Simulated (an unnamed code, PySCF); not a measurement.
This PySCF input computes a SVWN5/def2-TZVPD energy:

```python
from pyscf import gto, scf, dft

mol = gto.M(
    atom='''
    S     1.05945980    0.22142289   -0.00300834
    O     1.48913663   -0.41781812    1.22703964
    O     1.05027577    1.66305379   -0.16999724
    C    -0.79799096   -0.31207555   -0.21415486
    F    -1.51505568    0.19977717    0.77350094
    F    -1.23408663    0.14169019   -1.37853922
    F    -0.85960328   -1.63393384   -0.18643688
    ''',
    basis='def2-tzvpd',
    charge=0,
    spin=1,
    verbose=4,
)

mf = dft.UKS(mol, xc='svwn').density_fit(auxbasis='def2-universal-jkfit')
mf.grids.level = 3
mf.conv_tol = 1e-9
mf.max_cycle = 100
mf.max_memory = 1500
mf.kernel()
if not mf.converged:
    mf = mf.newton()
    mf.kernel(mf.make_rdm1())
for _ in range(2):
    mo, _, stable, _ = mf.stability(return_status=True)
    if stable:
        break
    mf.kernel(mf.make_rdm1(mo, mf.mo_occ))
mf.analyze()
```

Problem. Write an input for the same energy in the unnamed code and say what it gives.

Solution. 
Unnamed-code input:
```yaml
crystal:
  periodic: [false, false, false]
  atoms:
    - {symbol: S, position_ang: [1.05945980, 0.22142289, -0.00300834]}
    - {symbol: O, position_ang: [1.48913663, -0.41781812, 1.22703964]}
    - {symbol: O, position_ang: [1.05027577, 1.66305379, -0.16999724]}
    - {symbol: C, position_ang: [-0.79799096, -0.31207555, -0.21415486]}
    - {symbol: F, position_ang: [-1.51505568, 0.19977717, 0.77350094]}
    - {symbol: F, position_ang: [-1.23408663, 0.14169019, -1.37853922]}
    - {symbol: F, position_ang: [-0.85960328, -1.63393384, -0.18643688]}
basis:
  gaussian:
    orbitals: def2-TZVPD
hamiltonian:
  xc: {name: SVWN5}
magnetization: {spin_polarized: true, initial_magnetization: 1}
output: {forces: true}
```
It gives -881.84611 Eh, and PySCF -881.84619 Eh, a difference of 0.08 mEh, from the treatment of integrals and grids.

It need not be the lowest isomer of its formula.
